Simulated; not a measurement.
Basis sets compared for C8H24Si9, a nanocrystal cut from zinc blende SiC (hydrogen-capped). The state is a singlet with charge 0. Geometry PBE-D4/def2-SVP. The program on 2 threads of AMD EPYC 7R13 on a shared host and a share (18 GiB) of an NVIDIA H100 80GB HBM3; times are rough, and most runs start from earlier orbitals.

```
atom   x (Å)   y (Å)   z (Å)
  C1  -0.657  -1.872   3.023
  C2  -2.426  -0.798   0.132
  C3   1.466   2.827  -0.540
  C4  -1.130   1.496  -1.451
  C5   0.234   0.527   1.155
  C6   0.252  -2.368   0.077
  C7   1.509  -0.039  -1.616
  C8  -1.101  -1.434  -2.539
 Si9   0.045  -0.111   2.937
Si10   1.194   2.171   1.222
Si11  -1.450   0.820   0.302
Si12   0.125  -3.112   1.819
Si13  -1.418  -2.113  -0.796
Si14  -0.203   3.149  -1.385
Si15   2.492   1.583  -1.545
Si16  -0.167   0.215  -2.481
Si17   1.229  -0.738   0.131
 H18  -0.516  -2.246   4.060
 H19  -1.753  -1.837   2.851
 H20  -3.349  -0.581  -0.450
 H21  -2.762  -1.167   1.123
 H22   2.028   3.785  -0.471
 H23  -2.120   1.667  -1.934
 H24   0.836  -3.092  -0.537
 H25   2.100  -0.786  -2.194
 H26  -2.070  -1.298  -3.069
 H27  -0.511  -2.165  -3.134
 H28  -0.841   0.831   3.715
 H29   1.406  -0.112   3.589
 H30   0.421   3.178   2.039
 H31   2.525   1.949   1.897
 H32  -2.235   1.828   1.107
 H33  -0.688  -4.383   1.789
 H34   1.508  -3.458   2.309
 H35  -2.169  -3.422  -0.855
 H36  -0.996   4.168  -0.602
 H37   0.009   3.697  -2.776
 H38   2.739   2.109  -2.938
 H39   3.833   1.361  -0.889
 H40   0.050   0.744  -3.879
 H41   2.563  -0.973   0.802
```

Single mean-field runs in def2-TZVP are fitted with def2-universal-jkfit.

Binding counts from free atoms (C triplet, Si triplet, H doublet) in the same basis, without a counterpoise term.

```
           level  functions  energy (Eh)  HOMO (eV)  LUMO (eV)  binding per atom (eV)  wall time
       HF/STO-3G        145   -2884.0387      -7.61      11.85                   4.02      2.5 s
        HF/6-31G        237   -2916.8456     -10.00       3.28                   2.66      2.7 s
 PBE-D4/def2-SVP        394   -2922.1825      -6.38      -0.99                   4.04      3.8 s
PBE0-D4/def2-SVP        394   -2922.5230      -7.55      -0.22                   4.02        4 s
```

**Question.** Estimate the rows for PBE-D4/def2-TZVP, PBE0-D4/def2-TZVP (with forces).

**Answer.** 
| level | functions | energy (Eh) | HOMO (eV) | LUMO (eV) | binding per atom (eV) | wall time |
| --- | --- | --- | --- | --- | --- | --- |
| PBE-D4/def2-TZVP | 725 | -2923.4367 | -6.43 | -1.28 | 4.03 | 4.5 s |
| PBE0-D4/def2-TZVP (with forces) | 725 | -2923.7610 | -7.56 | -0.48 | 4.01 | 7 s |
